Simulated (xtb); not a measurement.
F$_{6}$In$_{2}$, singlet, at a GFN2-xTB geometry (such geometries of metal compounds can be far from the true shape); GFN2-xTB (xtb 6.7.1).

Input for xtb:
```
$ xtb mol.xyz --gfn 2 --opt --json

# file mol.xyz
8

In     1.74099169    -0.01457952    -0.01075357
In    -1.74099169     0.01457952     0.01075357
F      0.01100929     1.31810804    -0.00467725
F      2.57153792     0.70450355     1.59715992
F      2.53945477    -0.74730434    -1.62872896
F     -0.01100929    -1.31810804     0.00467725
F     -2.55148641    -0.69320596     1.63384055
F     -2.55950628     0.73600675    -1.60227151
```

What the program printed (banner, timings and long lists left out):

```
   ID    Z sym.   atoms
    1   49 In     1, 2
    2    9 F      3-8

           -------------------------------------------------
          |                Calculation Setup                |
           -------------------------------------------------

molecular fragmentation (1/2 indicates fragments):
11111112
# atoms in fragment 1/2:     7     1
 fragment masses (1/2) :      324.63       19.00
CMA distance (Bohr)    :   6.217
constraining FC (au)   :  0.0500

           -------------------------------------------------
          |                 G F N 2 - x T B                 |
           -------------------------------------------------

          ...................................................
          :                      SETUP                      :
          :.................................................:
          :  # basis functions                  44          :
          :  # atomic orbitals                  42          :
          :  # shells                           18          :
          :  # electrons                        48          :
          :  max. iterations                   250          :
          :  Hamiltonian                  GFN2-xTB          :
          :  restarted?                      false          :
          :  GBSA solvation                  false          :
          :  PC potential                    false          :
          :  electronic temp.          300.0000000     K    :
          :  accuracy                    1.0000000          :
          :  -> integral cutoff          0.2500000E+02      :
          :  -> integral neglect         0.1000000E-07      :
          :  -> SCF convergence          0.1000000E-05 Eh   :
          :  -> wf. convergence          0.1000000E-03 e    :
          :  Broyden damping             0.4000000          :
          :  net charge                          0          :
          :  unpaired electrons                  0          :
          ...................................................

 iter      E             dE          RMSdq      gap      omega  full diag
   1    -31.0158646 -0.310159E+02  0.225E+01    2.41       0.0  T
   2    -31.0309691 -0.151045E-01  0.924E+00    2.87       1.0  T
   3    -31.0124027  0.185664E-01  0.841E+00    2.38       1.0  T
   4    -31.0453950 -0.329924E-01  0.798E-01    2.82       1.0  T
   5    -31.0454539 -0.588756E-04  0.552E-01    2.82       1.0  T
   6    -31.0456159 -0.161995E-03  0.484E-02    2.80       1.0  T
   7    -31.0456174 -0.150240E-05  0.231E-02    2.79       1.5  T
   8    -31.0456177 -0.305489E-06  0.348E-03    2.79      10.2  T
   9    -31.0456177 -0.729849E-08  0.114E-03    2.79      31.0  T
  10    -31.0456177 -0.471051E-09  0.120E-04    2.79     293.9  T
  11    -31.0456177 -0.117950E-11  0.311E-05    2.79    1137.2  T

   *** convergence criteria satisfied after 11 iterations ***

         :::::::::::::::::::::::::::::::::::::::::::::::::::::
         ::                     SUMMARY                     ::
         :::::::::::::::::::::::::::::::::::::::::::::::::::::
         :: total energy             -31.037543526211 Eh    ::
         :: gradient norm              0.000015280614 Eh/a0 ::
         :: HOMO-LUMO gap              2.793580590080 eV    ::
         ::.................................................::
         :: SCC energy               -31.045612745809 Eh    ::
         :: -> isotropic ES            0.103611412841 Eh    ::
         :: -> anisotropic ES          0.003317961150 Eh    ::
         :: -> anisotropic XC         -0.004082982165 Eh    ::
         :: -> dispersion             -0.004935891600 Eh    ::
         :: repulsion energy           0.008069219598 Eh    ::
         :: add. restraining           0.000000000000 Eh    ::
         :: total charge               0.000000000000 e     ::
         :::::::::::::::::::::::::::::::::::::::::::::::::::::

      -----------------------------------------------------------
     |                   =====================                   |
     |                        A N C O P T                        |
     |                   =====================                   |
     |               Approximate Normal Coordinate               |
     |                Rational Function Optimizer                |
      -----------------------------------------------------------
      -----------------------------------------------------------
     |                   =====================                   |
     |                        A N C O P T                        |
     |                   =====================                   |
     |               Approximate Normal Coordinate               |
     |                Rational Function Optimizer                |
      -----------------------------------------------------------

          ...................................................
          :                      SETUP                      :
          :.................................................:
          :   optimization level            normal          :
          :   max. optcycles                   200          :
          :   ANC micro-cycles                  20          :
          :   degrees of freedom                18          :
          :.................................................:
          :   RF solver                   davidson          :
          :   write xtbopt.log                true          :
          :   linear?                        false          :
          :   energy convergence         0.5000000E-05 Eh   :
          :   grad. convergence          0.1000000E-02 Eh/α :
          :   maxmium RF displ.          1.0000000          :
          :   Hlow (freq-cutoff)         0.1000000E-01      :
          :   Hmax (freq-cutoff)         5.0000000          :
          :   S6 in model hess.         20.0000000          :
          ...................................................

generating ANC from exact Hessian ...
[...]
 * total energy  :   -31.0375435 Eh     change       -0.3804956E-11 Eh
   *** GEOMETRY OPTIMIZATION CONVERGED AFTER 1 ITERATIONS ***
[...]
         ::                     SUMMARY                     ::
         :::::::::::::::::::::::::::::::::::::::::::::::::::::
         :: total energy             -31.037543526215 Eh    ::
         :: gradient norm              0.000015364647 Eh/a0 ::
         :: HOMO-LUMO gap              2.793578394003 eV    ::
         ::.................................................::
         :: SCC energy               -31.045612745813 Eh    ::
         :: -> isotropic ES            0.103610515540 Eh    ::
         :: -> anisotropic ES          0.003317990641 Eh    ::
         :: -> anisotropic XC         -0.004083020306 Eh    ::
         :: -> dispersion             -0.004935889784 Eh    ::
         :: repulsion energy           0.008069219598 Eh    ::
         :: add. restraining           0.000000000000 Eh    ::
         :: total charge               0.000000000000 e     ::
         :::::::::::::::::::::::::::::::::::::::::::::::::::::

           -------------------------------------------------
          |                Property Printout                |
           -------------------------------------------------

    * Orbital Energies and Occupations

         #    Occupation            Energy/Eh            Energy/eV
      -------------------------------------------------------------
         1        2.0000           -0.8693752             -23.6569
       ...           ...                  ...                  ...
        12        2.0000           -0.5630281             -15.3208
        13        2.0000           -0.5590426             -15.2123
        14        2.0000           -0.5563252             -15.1384
        15        2.0000           -0.5498506             -14.9622
        16        2.0000           -0.5462445             -14.8641
        17        2.0000           -0.5458258             -14.8527
        18        2.0000           -0.5456872             -14.8489
        19        2.0000           -0.5456859             -14.8489
        20        2.0000           -0.5451200             -14.8335
        21        2.0000           -0.5439537             -14.8017
        22        2.0000           -0.5435293             -14.7902
        23        2.0000           -0.5418077             -14.7433
        24        2.0000           -0.5411975             -14.7267 (HOMO)
        25                         -0.4385354             -11.9332 (LUMO)
        26                         -0.4267989             -11.6138
        27                         -0.1667365              -4.5371
        28                         -0.1518009              -4.1307
        29                         -0.1100755              -2.9953
        30                         -0.1058259              -2.8797
        31                         -0.0571712              -1.5557
        32                         -0.0303477              -0.8258
        33                         -0.0096901              -0.2637
        34                          0.0898589               2.4452
        35                          0.1014937               2.7618
       ...                                ...                  ...
        42                          0.7723473              21.0166
      -------------------------------------------------------------
                  HL-Gap            0.1026621 Eh            2.7936 eV
             Fermi-level           -0.4898665 Eh          -13.3299 eV

     #   Z          covCN         q      C6AA      α(0)
     1  49 In       3.085     0.588   257.256    30.263
     2  49 In       3.085     0.588   257.256    30.263
     3   9 F        1.301    -0.223    11.463     4.001
     4   9 F        0.688    -0.183    11.071     3.928
     5   9 F        0.688    -0.183    11.071     3.928
     6   9 F        1.301    -0.223    11.463     4.001
     7   9 F        0.688    -0.183    11.071     3.928
     8   9 F        0.688    -0.183    11.071     3.928

 Mol. C6AA /au·bohr⁶  :       2618.412700
 Mol. C8AA /au·bohr⁸  :     218733.594662
 Mol. α(0) /au        :         84.240402

Wiberg/Mayer (AO) data.
largest (>0.10) Wiberg bond orders for each atom

 ---------------------------------------------------------------------------
     #   Z sym  total        # sym  WBO       # sym  WBO       # sym  WBO
 ---------------------------------------------------------------------------
     1  49 In   2.893 --     4 F    0.976     5 F    0.976     6 F    0.481
                             3 F    0.481
     2  49 In   2.893 --     7 F    0.976     8 F    0.976     3 F    0.481
                             6 F    0.481
     3   9 F    1.347 --     2 In   0.481     1 In   0.481
     4   9 F    1.302 --     1 In   0.976     5 F    0.180
     5   9 F    1.302 --     1 In   0.976     4 F    0.180
     6   9 F    1.347 --     1 In   0.481     2 In   0.481
     7   9 F    1.302 --     2 In   0.976     8 F    0.180
     8   9 F    1.302 --     2 In   0.976     7 F    0.180
 ---------------------------------------------------------------------------

Topologies differ in total number of bonds
Writing topology from bond orders to xtbtopo.mol

molecular dipole:
                 x           y           z       tot (Debye)
 q only:        0.000       0.000       0.000
   full:        0.000       0.000       0.000       0.000
molecular quadrupole (traceless):
                xx          xy          yy          xz          yz          zz
 q only:        1.160       0.002       1.436      -0.023      -0.014      -2.596
  q+dip:       -3.249       0.066       4.624       0.011      -0.021      -1.375
   full:        0.749       0.036       5.033      -0.041      -0.038      -5.781

optimized geometry written to: xtbopt.xyz

           -------------------------------------------------
          | TOTAL ENERGY              -31.037543526215 Eh   |
          | GRADIENT NORM               0.000015364647 Eh/α |
          | HOMO-LUMO GAP               2.793578394003 eV   |
           -------------------------------------------------
```
